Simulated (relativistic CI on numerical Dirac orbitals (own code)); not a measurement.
# Electric-dipole lines of Fr²⁰⁺

Method of calculation: Dirac-Coulomb-Breit CI, KLI orbitals optimised for each configuration, model QED (radiative potential, 1s self-energy scaled to tabulated hydrogen-like ionisation energies), unscaled Slater integrals (own radial code, finite nucleus).

Configurations in the expansion (outside the closed core [Kr] 4d10): 4f¹⁴5s²5p⁵, 4f¹⁴5s5p⁶, 4f¹⁴5s²5p⁴5d, 4f¹⁴5s5p⁵5d, 4f¹⁴5s²5p⁴5f, 4f¹³5s²5p⁶, 4f¹⁴5s5p⁵5f, 4f¹⁴5s²5p⁴5g, 4f¹⁴5s²5p⁴6s, 4f¹⁴5p⁶5d, 4f¹⁴5s5p⁴5d², 4f¹⁴5s5p⁵5g, 4f¹⁴5s²5p³5d5f, 4f¹⁴5s²5p⁴6p, 4f¹³5s²5p⁵5d, 4f¹⁴5p⁶6s, 4f¹⁴5p⁶5f, 4f¹⁴5s5p⁵6s, 4f¹⁴5s²5p⁴6d, 4f¹⁴5s5p⁴5d6s, 4f¹⁴5s²5p³5f6s, 4f¹⁴5s5p⁵6p, 4f¹⁴5s²5p³5d², 4f¹⁴5s²5p²5d³, 4f¹⁴5s5p³5d³, 4f¹⁴5s²5p²5d²5f, 4f¹⁴5s5p³5d²5f, 4f¹⁴5p⁵5d², 4f¹⁴5p⁴5d³, 4f¹⁴5p⁴5d²5f, 4f¹³5p⁶5d², 4f¹⁴5s²5p³5d6s, 4f¹⁴5s²5p²5d²6s, 4f¹⁴5s5p³5d²6s, 4f¹⁴5s²5p²5d5f6s, 4f¹⁴5s5p³5d5f6s, 4f¹⁴5s²5p³6s², 4f¹⁴5s²5p²5d6s², 4f¹⁴5s5p³5d6s², 4f¹⁴5s²5p²5f6s², 4f¹⁴5s5p³5f6s². Double excitations out of closed p, d and f shells are left out; levels of such configurations are missing from the list, as are those of other unlisted configurations, and high levels can miss mixing partners. These lack a partner that the ground configuration has and come out too high: 4f¹⁴5s²5p⁴5g, 4f¹⁴5s5p⁵5g, 4f¹⁴5s²5p⁴6p, 4f¹³5s²5p⁵5d, 4f¹⁴5s²5p⁴6d.

```csv
λ vac (Å),Lower,Upper,A (s⁻¹),log gf,S velocity/length
87.682,4f¹⁴5s²5p⁴5d ²D3/2 [7],4f¹⁴5s²5p³5d² ²D°3/2 [149],1.26e+12,0.76,0.97
88.107,4f¹⁴5s²5p⁴5d ⁴F7/2 [6],4f¹⁴5s²5p³5d² ²G°7/2 [125],7.76e+11,0.86,0.98
88.625,4f¹⁴5s²5p⁴5d ²D5/2 [11],4f¹⁴5s²5p³5d² ²F°7/2 [174],8.13e+11,0.88,0.98
88.640,4f¹⁴5s²5p⁴5d ⁴F9/2 [10],4f¹⁴5s²5p³5d² ⁴D°7/2 [150],7.84e+11,0.87,0.98
88.933,4f¹⁴5s²5p⁴5d ²F7/2 [9],4f¹⁴5s²5p³5d² ²D°5/2 [143],9.92e+11,0.85,0.97
88.934,4f¹⁴5s²5p⁴5d ²G9/2 [22],4f¹⁴5s²5p³5d² ²H°11/2 [341],7.40e+11,1.02,0.96
89.067,4f¹⁴5s²5p⁴5d ⁴F9/2 [10],4f¹⁴5s²5p³5d² ⁴G°11/2 [145],8.14e+11,1.07,0.97
90.041,4f¹⁴5s²5p⁵ ²P°3/2 [1],4f¹⁴5s²5p⁴5d ²D5/2 [26],7.72e+11,0.75,0.98
90.409,4f¹⁴5s²5p⁵ ²P°3/2 [1],4f¹⁴5s²5p⁴5d ²S1/2 [25],1.21e+12,0.47,0.99
90.435,4f¹⁴5s²5p⁵ ²P°3/2 [1],4f¹⁴5s²5p⁴5d ²P3/2 [24],8.52e+11,0.62,0.99
91.050,4f¹⁴5s²5p⁵ ²P°1/2 [2],4f¹⁴5s²5p⁴5d ²D3/2 [45],8.22e+11,0.61,0.99
93.594,4f¹⁴5s²5p⁴5d ⁴F7/2 [6],4f¹⁴5s²5p³5d² ²G°9/2 [104],4.29e+11,0.75,0.96
102.41,4f¹⁴5s²5p⁴5d ⁴F5/2 [17],4f¹⁴5s²5p⁴5f ²G°7/2 [223],8.45e+11,1.03,0.94
102.47,4f¹⁴5s²5p⁴5d ²G7/2 [18],4f¹⁴5s²5p⁴5f ²G°9/2 [229],6.55e+11,1.01,0.94
105.26,4f¹⁴5s²5p⁴5d ⁴F7/2 [6],4f¹⁴5s²5p⁴5f ²G°9/2 [85],4.95e+11,0.91,0.94
108.15,4f¹⁴5s²5p⁴5d ⁴D7/2 [19],4f¹⁴5s²5p⁴5f ⁴G°9/2 [211],6.32e+11,1.04,0.94
113.04,4f¹⁴5s²5p⁴5d ⁴F9/2 [10],4f¹⁴5s²5p⁴5f ⁴G°11/2 [80],3.39e+11,0.89,0.94
115.12,4f¹⁴5s²5p⁴5d ²D5/2 [13],4f¹⁴5s²5p⁴5f ²F°7/2 [91],5.90e+11,0.97,0.94
119.61,4f¹⁴5s²5p⁵ ²P°1/2 [2],4f¹⁴5s²5p⁴5d ²D3/2 [28],3.87e+11,0.52,0.98
121.78,4f¹⁴5s²5p⁵ ²P°3/2 [1],4f¹⁴5s²5p⁴5d ²D5/2 [13],3.18e+11,0.63,0.98
```

Terms are leading LS components. Brackets give the number of a level in order of energy, since labels repeat. The list gives strong lines, with weight on those to low levels, among the lowest 400 of 10861 levels, so that lines to higher ones, which can be the strongest, are missing. Levels whose partners in the same complex of configurations lie outside the list can be far off, and so can their lines. Rates are taken at the computed energies, electric ones in the length gauge. A velocity-to-length ratio far from 1 marks an uncertain rate.

At this charge energies of transitions that change n are usually good to better than 1 %, and those within a shell (Δn = 0) to a few per cent.

LS names give the leading component of a level, which can be under half, so a name can repeat, a term be missing and a line seem to break the LS rules.

Cost: the run behind this needed 25 s on one thread of Intel Xeon Platinum 8488C (Sapphire Rapids). The host was shared with other jobs.
